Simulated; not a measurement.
Computed with an electronic-structure code on PBE0-D4/def2-TZVP structures; ΔE is electronic, products minus reactants. CBS: MP2 limit from def2 TZ/QZ plus the TZ coupled-cluster correction, frozen cores. This one scheme is used for every species. DFT in def2-TZVPP. B3LYP here is the variant with VWN-RPA as its local correlation; programs differ in this. Each species was taken in one conformer, which may not be the lowest.

Consider the ligand exchange at a B–C bond: `BBC(F)C=C` + `C[SiH](O)F` → `BBO[SiH](C)F` + `C=CCF`.

`BBC(F)C=C`:

```xyz
13

B     1.026    0.283   -1.930
B     0.603   -0.593   -0.604
C     0.757   -0.090    0.873
F     1.690    0.923    1.068
C    -0.627    0.488    0.902
C    -1.753   -0.219    0.948
H     0.334    1.128   -2.423
H     2.070    0.069   -2.481
H     0.103   -1.679   -0.715
H     0.920   -0.844    1.645
H    -0.655    1.566    0.769
H    -2.719    0.268    0.894
H    -1.748   -1.298    1.054
```

`C[SiH](O)F`:

```xyz
9

C     0.983   -0.016   -0.607
Si   -0.767    0.027   -0.007
O    -0.938   -0.532    1.519
F    -1.255    1.551   -0.082
H     1.047    0.361   -1.630
H     1.369   -1.039   -0.595
H     1.634    0.602    0.018
H    -1.696   -0.779   -0.825
H    -0.377   -0.176    2.209
```

`BBO[SiH](C)F`:

Z-matrix (Å, degrees):
```
Si
C 1 1.842
F 1 1.595 2 109.2
O 1 1.646 2 109.2 3 116.8
H 1 1.482 2 114.5 3 -120.2
H 2 1.092 1 110.7 3 60.1
H 2 1.093 1 110.5 3 -180.0
H 2 1.092 1 110.6 3 -60.1
B 4 1.360 1 131.6 2 140.1
B 9 1.670 4 123.6 1 177.4
H 9 1.216 4 118.0 1 -3.0
H 10 1.200 9 122.0 4 91.6
H 10 1.199 9 121.9 4 -93.1
```

`C=CCF`:

```xyz
9

C    -0.896   -0.521   -0.912
C     0.148   -0.546   -0.099
C     0.614    0.602    0.722
F    -0.173    1.718    0.542
H    -1.183   -1.395   -1.483
H    -1.494    0.375   -1.028
H     0.742   -1.450    0.012
H     0.597    0.346    1.788
H     1.645    0.871    0.458
```

CCSD(T)/CBS gives -28.5 kcal/mol.

Q: Another level gave -28.8 kcal/mol. Which?
A. CCSD(T)/def2-TZVPP
B. HF/def2-TZVPP
C. r2SCAN-D4/def2-TZVPP
D. B3LYP/def2-TZVPP

A: A. CCSD(T)/def2-TZVPP -28.8, r2SCAN-D4 -26.3, HF/def2-TZVPP -35.3, B3LYP -29.9 kcal/mol.

Largest T1 diagnostic among the species: 0.012.

From PBE to PBE0 (25 % exact exchange), in def2-TZVPP and without D4, ΔE moves by −1.5 kcal/mol. In def2-TZVPP, CCSD(T) changes the Hartree–Fock value by +6.5 kcal/mol (the triples alone add +1.0 kcal/mol) and MP2 changes it by +7.5 kcal/mol.

CCSD(T)/CBS has its own doubt, a few kJ/mol and more with outer-core shells, so smaller differences from it don't rank the levels.

Wall-clock times of runs on species here (9 to 13 atoms): PBE0-D4/def2-TZVPP single point (4 runs), 1.4 to 4.1 s each on 2 to 4 threads; r2SCAN-D4/def2-TZVPP single point (4 runs), 1.9 to 6.5 s each on 2 to 4 threads; PBE0-D4/def2-TZVP relaxation (4 runs), 18 to 53 s each on 2 to 4 threads; CCSD(T)/def2-TZVPP single point (4 runs), 2.1 s to 18 min each on 2 to 4 threads, plus one NVIDIA H100 GPU for one of the runs; PBE0-D4/def2-TZVP vibrational analysis (3 runs), 89 s to 3.7 min each on 2 to 4 threads. They ran on various AMD EPYC and Arm Neoverse processors (where recorded). Some hosts and some GPUs were shared, and the program was a development build.
